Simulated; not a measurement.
Species: Mc. Configuration: [Rn] 5f14 6d10 7s2 7p3 (a chosen configuration; the ground configuration is not known). Method: Dirac Kohn-Sham, Wu-Cohen GGA, spin-unpolarised, spherical densities, point nucleus; open shells fill j = l - 1/2 first; computed with a radial shooting solver on a logarithmic mesh with Libxc functionals.

Radial electron density D(r) = 4 pi r^2 rho(r):

```
   r/bohr * D(r) (the largest magnitude, 239, reaches the edge; | marks zero)
 0.001371 |                           *
 0.001622 |                               *
 0.001903 |                                   *
 0.002233 |                                      *
 0.002642 |                                          *
   0.0031 |                                             *
 0.003668 |                                               *
 0.004304 |                                                 *
 0.005091 |                                                 *
 0.005975 |                                                 *
 0.007068 |                                               *
 0.008294 |                                            *
 0.009733 |                                          *
  0.01151 |                                        *
  0.01351 |                                        *
  0.01598 |                                          *
  0.01876 |                                             *
  0.02219 |                                                 *
  0.02604 |                                                    *
   0.0308 |                                                     *
  0.03614 |                                                  *
  0.04242 |                                              *
  0.05018 |                                            *
  0.05888 |                                             *
  0.06965 |                                                  *
  0.08174 |                                                      *
  0.09669 |                                                    *
   0.1135 |                                             *
   0.1342 |                                       *
   0.1575 |                                      *
   0.1848 |                                          *
   0.2187 |                                          *
   0.2566 |                                  *
   0.3035 |                        *
   0.3562 |                  *
   0.4214 |                 *
   0.4945 |                 *
    0.585 |               *
   0.6865 |           *
   0.8056 |        *
   0.9529 |     *
    1.118 |    *
    1.323 |   *
    1.552 |  *
    1.836 | *
    2.155 |*
    2.549 |*
    2.992 *
    3.511 *
    4.153 *
    4.873 *
    5.765 *
    6.765 *
    8.003 *
    9.391 *
    11.11 *
    13.04 *
```

D(r) has 5 maxima, at r = 0.00497, 0.0291, 0.0851, 0.202, 0.464 bohr, and minima at 0.0128, 0.0514, 0.147, 0.395 bohr, inside which lie 2.30, 10.46, 30.19, 63.81 electrons.

Cost: the run behind this needed 0.33 s on one thread (processor not recorded).
